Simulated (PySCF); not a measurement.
Finite-field polarisability of Mg⁺ (magnesium, charge +1)

[Ne] 3s1, 2S determinant. All numbers are calculated (PySCF 2.14, scalar relativity by spin-free X2C-1e, in x2c-QZVPPall with one added diffuse shell each of s, p, d, f type (10s7p6d3f, 82 functions)). Frozen: 1s2. Energy changes in a uniform field (μhartree):

```tsv
axis	F (au)	HF	MP2	CCSD	CCSD(T)
x	0.0023	-101.875	-93.287	-93.627	-93.315
x	0.0046	-407.401	-373.132	-374.476	-373.229
```

Q: Derive α along x at CCSD(T) from the two fields.

A: With ΔE = −αF²/2 − γF⁴/24, α = −(16 ΔE(F) − ΔE(2F))/(6F²) = 35.28 bohr³.

Q: And the mean polarisability at each level?

A: HF 38.52, MP2 35.27, CCSD 35.40, CCSD(T) 35.28 bohr³.
